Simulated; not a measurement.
Input:
A basis named .json is the Basis Set Exchange file of that set.

Input:
```yaml
crystal:
  periodic: [false, false, false]
  atoms:
    - {symbol: Te, position_ang: [-0.00016315, -0.22127057, 0.12767449]}
    - {symbol: F, position_ang: [-1.91165551, -0.25385779, -0.29829245]}
    - {symbol: F, position_ang: [0.00103462, 1.40321533, -0.80966397]}
    - {symbol: F, position_ang: [1.91156352, 0.12909464, 0.37028156]}
basis:
  gaussian:
    orbitals: def2-QZVPPD.json
hamiltonian:
  xc: hf
total_charge: 1
```

Q: Predict the final energy.

A: -565.04522 Eh (HF/def2-QZVPPD). The basis has 289 functions.

This state (charge 1, singlet) is run at the relaxed geometry of the species with charge 0 and multiplicity 2.
